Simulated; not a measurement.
Reactions of `C[SiH]([SiH3])[S][AlH2]`.

Calculated with an electronic-structure code (gas phase, PBE0-D4/def2-TZVP geometries, no zero-point term in ΔE). CCSD(T)/CBS adds triple-zeta CCSD(T) − MP2 to the extrapolated MP2 energy (def2 sets, frozen cores). This one scheme is used for every species. DFT in def2-TZVPP. One conformer a species, not always the lowest. Close contacts that the SMILES don't draw, and that count in the energies: H···Al 1.96 Å in `C[SiH]([SiH3])[S][AlH2]`.

| reaction | CCSD(T)/CBS(def2) (eV) |
| --- | --- |
| `C[SiH]([SiH3])[S][AlH2]` + `FC[SiH2]F` → `C[SiH]([SiH3])CF` + `F[SiH2][S][AlH2]` | -0.01 |
| `C[SiH]([SiH3])[S][AlH2]` + H–F → `C[SiH](F)[SiH3]` + `[AlH2][SH]` | -0.57 |
| `C[SiH]([SiH3])[S][AlH2]` + H₂O → `C[SiH](O)[SiH3]` + `[AlH2][SH]` | -0.10 |
| `C[SiH]([SiH3])[S][AlH2]` + SiH₄ → `C[SiH]([SiH3])[SiH3]` + `[AlH2][SH]` | ? |
| `C[SiH]([SiH3])[S][AlH2]` + `CCCF` → `C[SiH](F)[SiH3]` + `CCC[S][AlH2]` | -0.87 |

(1) Fill in the missing values. (An estimate is asked.)

Largest T1 diagnostic: 0.012, for `C[SiH]([SiH3])[SiH3]`.

Answers

(1) The program gave: `C[SiH]([SiH3])[S][AlH2]` + SiH₄ → `C[SiH]([SiH3])[SiH3]` + `[AlH2][SH]`: +0.70 eV.

Wall times of runs on species here (2 to 14 atoms): PBE0-D4/def2-TZVPP single point (13 runs), 0.15 to 6.5 s each; PBE0-D4/def2-TZVP vibrational analysis (10 runs), 0.8 s to 3.7 min each. They ran on 2 to 4 threads of various AMD EPYC, Arm Neoverse and Intel Xeon processors (where recorded). Some hosts were shared with other jobs. The program was a development build.
